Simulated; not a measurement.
Results of a calculation; reference values are marked as such.
Task: Ionisation ladder of lawrencium, from Lr93+ to Lr102+ (ions without a valid solution omitted). Each ion is in the ground configuration listed by NIST, and IE = E(next ion) - E(this ion), with E = 0 for the bare nucleus. Level of theory: scalar-relativistic Kohn-Sham, SCAN, spin-polarised, spherical densities, finite nucleus; open shells are filled with parallel spins first (spin-orbit coupling, left out, can overturn this in heavy ions); meta-GGA in the generalised Kohn-Sham scheme; Fermi nuclear charge, rms radius 5.95 fm (estimated from 0.836 A^(1/3) + 0.57 fm) (a radial shooting solver on a logarithmic mesh with Libxc functionals).

species  configuration  IE, Delta-SCF (eV)  <r> HOMO (bohr)
Lr93+             [Ne]                   ?           0.0455
Lr94+     [He] 2s2 2p5                   ?           0.0453
Lr95+     [He] 2s2 2p4                   ?           0.0451
Lr96+     [He] 2s2 2p3               35719           0.0449
Lr97+     [He] 2s2 2p2                   ?           0.0447
Lr98+     [He] 2s2 2p1               36695           0.0445
Lr99+         [He] 2s2               43314           0.0465
Lr102+             1s1              173372           0.0113

Estimate the withheld Delta-SCF values.

Result: Lr93+: 34078 eV (NIST 32400); Lr94+: 34562 eV (NIST 32900); Lr95+: 35031 eV (NIST 33400); Lr97+: 36215 eV (NIST 41600).

Timing: 9 timed runs behind this needed 0.09 to 0.4 s of wall time each (median 0.1 s), on one thread (processor not recorded).
